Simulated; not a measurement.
Two members of one family (Series Cu(amdMe)L), computed with an electronic-structure code in the gas phase. The two geometries come from different levels. Binding counts from free atoms in the multiplicity of their measured ground term, without zero-point energy. Names give formal oxidation states. A dash marks a value that wasn't run or was left out as unsound. The structures are stationary points that may keep the symmetry of their start. Remarks come from the PBE and PBE0 runs and from stability tests at other levels; not every state was tested. HOMO above LUMO (over both spins in singlets and doublets, within one spin in higher multiplets; at PBE or PBE0), or a gap under 0.15 eV within one spin, warns that the state may not be the lowest or that an electron is smeared out.

First: Cu(amdMe)(C2H2) (singlet, charge 0, r2SCAN-D4/def2-SVP geometry).

| atom | x (Å) | y (Å) | z (Å) |
| --- | --- | --- | --- |
| Cu1 | 1.435 | -0.068 | -0.775 |
| N2 | 0.265 | 0.975 | 0.434 |
| C3 | 0.105 | 2.153 | 1.233 |
| C4 | -0.666 | 0.023 | 0.353 |
| C5 | -1.981 | 0.107 | 1.077 |
| N6 | -0.291 | -0.979 | -0.440 |
| C7 | -1.102 | -2.130 | -0.715 |
| H8 | -0.792 | 2.749 | 0.962 |
| H9 | 0.977 | 2.811 | 1.097 |
| H10 | 0.030 | 1.942 | 2.321 |
| H11 | -2.562 | 0.971 | 0.712 |
| H12 | -1.815 | 0.269 | 2.155 |
| H13 | -2.585 | -0.800 | 0.946 |
| H14 | -0.559 | -2.798 | -1.401 |
| H15 | -2.065 | -1.884 | -1.208 |
| H16 | -1.341 | -2.729 | 0.187 |
| C17 | 2.882 | -0.702 | -1.880 |
| C18 | 3.201 | 0.414 | -1.380 |
| H19 | 3.023 | -1.595 | -2.479 |
| H20 | 3.843 | 1.269 | -1.198 |

| level | HOMO (eV) | LUMO (eV) | gap (eV) | vertical IE (eV) | vertical triplet (eV) | binding per atom (eV) |
| --- | --- | --- | --- | --- | --- | --- |
| PBE-D4/def2-SVP | -3.95 | -1.37 | 2.58 | – | – | 4.33 |
| PBE-D4/def2-TZVP | -4.14 | -1.54 | 2.60 | 6.86 | 3.28 | 4.26 |
| r2SCAN-D4/def2-TZVP | -4.30 | -1.42 | 2.88 | – | 3.29 | 4.14 |
| PBE0-D4/def2-TZVP | -5.23 | -0.60 | 4.63 | 6.84 | 3.51 | 4.14 |
| HSE06-D4/def2-TZVP | -4.84 | -0.98 | 3.85 | – | – | 4.15 |

Metal–donor distances: 2 × N 1.98 Å, 2 × C 1.93 Å. Remarks: restricted SCF unstable in HF, gap within one spin near zero at PBE or PBE0 (triplet).

Second: Cu(amdMe)(C2H4) (singlet, charge 0, PBE-D4/def2-SVP geometry).

```xyz
22

Cu   -0.6270   -0.8327    0.8331
N     1.0493   -0.4672   -0.2067
C     2.3752   -0.9255   -0.5114
C     0.5084    0.6579   -0.6890
C     1.1999    1.6161   -1.6274
N    -0.7433    0.8483   -0.2509
C    -1.5395    1.9878   -0.6084
H     2.5502   -1.1040   -1.6008
H     2.5560   -1.8932   -0.0008
H     3.1828   -0.2319   -0.1658
H     0.6700    1.6504   -2.6025
H     2.2523    1.3354   -1.8138
H     1.1762    2.6462   -1.2161
H    -2.5591    1.8752   -0.1900
H    -1.6579    2.1219   -1.7117
H    -1.1379    2.9566   -0.2146
C    -2.0597   -1.5582    2.0138
C    -0.9253   -2.3904    2.0406
H    -2.2501   -0.8318    2.8233
H    -2.9345   -1.8116    1.3895
H    -0.8849   -3.3143    1.4383
H    -0.2010   -2.3349    2.8713
```

Q: Estimate how these quantities change from the first to the second (second minus first).

A: 
| level | Δ HOMO (eV) | Δ LUMO (eV) | Δ gap (eV) | Δ vertical IE (eV) | Δ vertical triplet (eV) | Δ binding per atom (eV) |
| --- | --- | --- | --- | --- | --- | --- |
| PBE-D4/def2-SVP | 0.06 | 0.08 | 0.02 | – | – | -0.08 |
| PBE-D4/def2-TZVP | 0.06 | 0.08 | 0.02 | -0.09 | -0.03 | -0.08 |
| r2SCAN-D4/def2-TZVP | 0.06 | 0.09 | 0.03 | – | -0.03 | -0.07 |
| PBE0-D4/def2-TZVP | 0.08 | 0.06 | -0.01 | -0.10 | -0.06 | -0.06 |
| HSE06-D4/def2-TZVP | 0.08 | 0.06 | -0.01 | – | – | -0.07 |

Metal–donor distances: 2 × N 2.00 to 2.01 Å, 2 × C 1.99 Å. Remarks: restricted SCF unstable in HF, gap within one spin near zero at PBE or PBE0 (triplet).

Run times: 25 timed runs behind this (inputs of 20 to 22 atoms) took 1.5 to 65 s of wall time each (median 7 s), on 2 to 4 threads of AMD EPYC 7R13 or Arm Neoverse V1, plus one NVIDIA H100 GPU for 13 of the runs. Of these: PBE-D4/def2-SVP single point (3 runs, 20 to 22 atoms), 1.5 to 9 s each on 2 to 4 threads, plus one NVIDIA H100 GPU for one of the runs; PBE-D4/def2-TZVP single point (7 runs, 20 to 22 atoms), 2.6 to 18 s each on 2 to 4 threads, plus one NVIDIA H100 GPU for 4 of the runs; PBE0-D4/def2-TZVP single point (7 runs, 20 to 22 atoms), 2.2 to 58 s each on 2 to 4 threads, plus one NVIDIA H100 GPU for 4 of the runs; PBE-D4/def2-SVP relaxation (22 atoms), 9.5 s on one NVIDIA H100 GPU, with 2 threads; r2SCAN-D4/def2-TZVP single point (4 runs, 20 to 22 atoms), 3 to 42 s each on 2 to 4 threads, plus one NVIDIA H100 GPU for 2 of the runs; r2SCAN-D4/def2-SVP relaxation (20 atoms), 65 s on 4 threads. Launch command of the longest: `dft run in.yaml --threads 4 --pin off --events-out ev --progress --plain --max-ram 4787MiB`. Each time covers all that its run computed. The hosts and some GPUs were shared, so the times are rough. The program was a development build.
